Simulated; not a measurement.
Reactions of F₄Ge, SMILES `[F][Ge]([F])([F])[F]`.

Program: an electronic-structure code. Geometries: PBE0-D4/def2-TZVP. ΔE: electronic, gas phase. CCSD(T)/CBS is the MP2 limit (def2-TZVPP, def2-QZVPP) plus CCSD(T) − MP2 in def2-TZVPP, frozen cores. This one scheme is used for every species. Functionals use def2-TZVPP. For Ga, Ge, Li, Se outer-core shells are correlated without core-valence functions, which leaves a few kJ/mol of doubt a bond. Scalar relativity is left out up to krypton. One conformer a species, not always the lowest.

```csv
reaction,CCSD(T)/CBS(def2) (kJ/mol)
`[F][Ge]([F])([F])[F]` + `[F][GeH]([F])[SeH]` → `[F][Ge]([F])([F])[SeH]` + `[F][GeH]([F])[F]`,-19
`[F][Ge]([F])([F])[F]` + GeH₄ → `[F][Ge]([F])([F])[GeH3]` + H–F,?
`[F][Ge]([F])([F])[F]` + `C[CH2][Ga]([OH])[F]` → `[OH][Ge]([F])([F])[F]` + `C[CH2][Ga]([F])[F]`,-19
`[F][Ge]([F])([F])[F]` + `N=C=O` → `O=C=[N][Ge]([F])([F])[F]` + H–F,5
`[F][Ge]([F])([F])[F]` + `[Li][c]1ccccc1` → `[F][Ge]([F])([F])[c]1ccccc1` + `[Li][F]`,?
`[F][Ge]([F])([F])[F]` + `[CH3][GaH][N]=C=O` → `O=C=[N][Ge]([F])([F])[F]` + `[CH3][GaH][F]`,3
`[F][Ge]([F])([F])[F]` + `O[SiH](O)CCl` → `[OH][Ge]([F])([F])[F]` + `O[SiH](F)CCl`,-34
```

Fill in the missing values. (Estimate.)

Computed: `[F][Ge]([F])([F])[F]` + GeH₄ → `[F][Ge]([F])([F])[GeH3]` + H–F: +1.0 kJ/mol; `[F][Ge]([F])([F])[F]` + `[Li][c]1ccccc1` → `[F][Ge]([F])([F])[c]1ccccc1` + `[Li][F]`: -194.9 kJ/mol.

Largest T1 diagnostic: 0.018, for `N=C=O`.

Wall times of runs on species here (2 to 15 atoms): PBE0-D4/def2-TZVPP single point (19 runs), 0.15 to 26 s each on 2 to 4 threads, plus one NVIDIA H100 GPU for one of the runs; PBE0-D4/def2-TZVP vibrational analysis (18 runs), 1.2 s to 4.5 min each on 2 to 4 threads, plus one NVIDIA H100 GPU for one of the runs. They ran on various AMD EPYC, Arm Neoverse and Intel Xeon processors (where recorded). Some hosts and some GPUs were shared, and the program was a development build.
